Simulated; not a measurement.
O2+, 6 electrons, occupied as [He] 2s2 2p2. Method: scalar-relativistic Kohn-Sham, B86b exchange with PBE correlation, spin-polarised, spherical densities, point nucleus; open shells are filled with parallel spins first; computed with a radial shooting solver on a logarithmic mesh with Libxc functionals.

X-ray form factor f0, the Fourier transform of the density (f0(0) = 6):

sin(theta)/lambda (1/angstrom),f0 (electrons)
0.05,5.908
0.1,5.646
0.15,5.251
0.2,4.774
0.25,4.268
0.3,3.774
0.4,2.931
0.5,2.335
0.6,1.954
0.8,1.569
1,1.378
1.25,1.189
1.5,1.005
2,0.681

Time and hardware: the run behind this took 0.1 s (wall time) on one thread (processor not recorded).
